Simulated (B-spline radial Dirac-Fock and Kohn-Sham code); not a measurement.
Electron momentum distribution of Ac⁸⁶⁺: Compton profiles

System: actinium as Ac⁸⁶⁺, configuration [He] 2s1.

The run's input, task.json:

```json
{"items": [{
  "Z": 89,
  "q": 86,
  "cfg": [[1, 0, 2], [2, 0, 1]],
  "A": 227,
  "rrms": 5.6697,
  "do": ["scatter"],
  "s": [0.0, 0.08, 0.09, 0.11, 0.12, 0.15, 0.18, 0.21, 0.25, 0.29, 0.34, 0.41, 0.48, 0.57, 0.68, 0.8, 0.95, 1.13, 1.34, 1.58, 1.87, 2.22, 2.63],
  "pz": [0, 0.1, 0.14, 0.2, 0.29, 0.42, 0.59, 0.85, 1.2, 1.7, 2.5, 3.5, 5.0, 7.2, 10.0, 15.0, 21.0, 30.0, 43.0, 61.0, 87.0],
  "hv_scatter": [2000, 8047.8, 17479.3, 30000, 50000, 100000, 500000, 1000000]
}]}
```

Command: `python xray_run.py task.json out`

Method: the impulse approximation on configuration-average Dirac-Fock orbitals. Computed with a B-spline atomic structure program. pz is in atomic units of momentum; subshell profiles are per electron, for a selection of subshells; open shells are spread over both j values by their weights.

```
 pz   J total  J 1s1/2   J 2s1/2
  0   0.04206  0.00777    0.0265
1.2   0.04194  0.00777    0.0264
1.7   0.04182  0.00777    0.0263
2.5   0.04154  0.00776    0.0260
3.5   0.04106  0.00775    0.0256
  5   0.04007  0.00772    0.0246
7.2   0.03809  0.00766    0.0228
 10   0.03492  0.00755    0.0198
 15   0.02850  0.00729    0.0139
 21   0.02150  0.00686   0.00779
 30   0.01473  0.00606   0.00261
 43   0.01038  0.00479  0.000792
 61  0.007139  0.00322  0.000697
 87  0.003872  0.00171  0.000462
```

J(0) = 0.04206. The 2s1/2 subshell gives the largest part, 63 %.

Mean momentum ⟨p⟩ by subshell (a.u.): 1s1/2 105, 2s1/2 39.3.
